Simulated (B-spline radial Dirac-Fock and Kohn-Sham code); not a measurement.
**Elastic scattering of 3 keV electrons by neutral actinium**

Model: relativistic (Dirac) partial waves in the static field of the Dirac-Fock atom with Furness-McCarthy exchange, without polarisation or absorption potentials. Program: a radial finite-basis atomic code.

The run's input, task.json:

```json
{"items": [{
  "Z": 89,
  "q": 0,
  "cfg": [[1, 0, 2], [2, 0, 2], [2, 1, 6], [3, 0, 2], [3, 1, 6], [3, 2, 10], [4, 0, 2], [4, 1, 6], [4, 2, 10], [4, 3, 14], [5, 0, 2], [5, 1, 6], [5, 2, 10], [6, 0, 2], [6, 1, 6], [6, 2, 1], [7, 0, 2]],
  "A": 227,
  "rrms": 5.6697,
  "do": "elastic",
  "energies": [[3000, 0]],
  "theta": [0, 1, 2, 3, 5, 7, 10, 15, 20, 25, 30, 40, 50, 60, 70, 80, 90, 100, 110, 120, 130, 140, 150, 160, 170, 180]
}]}
```

Run with: `python xray2_run.py task.json out`

```
θ (°)  dσ/dΩ (a₀²/sr)  Sherman function
    0             732             0.000
    1             612             0.000
    2             384             0.000
    3             213             0.000
    5            71.0             0.000
    7            29.4             0.001
   10            10.4             0.002
   15            3.16             0.002
   20            1.38            -0.004
   25           0.748            -0.016
   30           0.452            -0.024
   40           0.212             0.010
   50           0.122             0.083
   60          0.0723             0.084
   70          0.0452            -0.071
   80          0.0376            -0.226
   90          0.0437            -0.134
  100          0.0500             0.037
  110          0.0426             0.194
  120          0.0215             0.392
  130         0.00680             0.222
  140          0.0285            -0.308
  150           0.103            -0.163
  160           0.213            -0.085
  170           0.314            -0.037
  180           0.354             0.000
```

Question: What integrated cross sections go with this distribution?

Answer: The total elastic cross section is 9.41 a₀², the first transport cross section 0.906 a₀² and the second, weighted with (3/2) sin²θ, 0.959 a₀². The mean deflection is ⟨1 − cos θ⟩ = 0.0964, and 3.9 % of the collisions scatter beyond 90°.

On this grid of angles the cross section has minima near 80°, 130°.

Values without a named source are computed, but for edge energies of neutral atoms, which are taken from tables.
